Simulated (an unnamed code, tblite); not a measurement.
Cost and result up the ladder for BH2(NMe2) (C₂H₈BN) (12 atoms). Total charge 0; singlet. Geometry: PBE-D4/def2-SVP.

Cartesian coordinates in Å:
```
B 0.9662 -0.0377 -1.2680
H 0.4985 -0.3240 -2.3551
H 2.1461 0.2213 -1.1159
N 0.1177 -0.0049 -0.1544
C 0.5738 0.3253 1.1877
C -1.3063 -0.2968 -0.2264
H 0.0410 1.2190 1.5840
H 1.6585 0.5355 1.1777
H 0.3795 -0.5127 1.8948
H -1.5903 -0.5409 -1.2659
H -1.5728 -1.1576 0.4277
H -1.9119 0.5735 0.1138
```

The unnamed code on 4 threads of Intel Xeon on a shared host; xTB runs through tblite on one thread. Times are rough, summed over both states, and most runs start from the orbitals of an earlier one. PBE0-D4/def2-TZVP serves as the yardstick here, not as an exact answer. The other state is a triplet.

The xTB rows come from tblite.

xTB has no spin-polarisation term.

```csv
level,functions,vertical triplet (eV),difference from PBE0-D4/def2-TZVP (eV)
GFN1-xTB,32,6.03,0.93
PBE0-D4/def2-TZVP,172,5.10,0.00
GFN2-xTB,24,6.05,0.95
PBE-D4/def2-TZVP,172,5.09,0.00
r2SCAN-D4/def2-TZVP (with forces),172,4.93,-0.16
```

**Question.** Estimate how long each takes.

**Answer.** PBE0-D4/def2-TZVP 12 s; r2SCAN-D4/def2-TZVP (with forces) 13 s; PBE-D4/def2-TZVP 16 s. On shared hardware such times vary by a factor of up to 3.
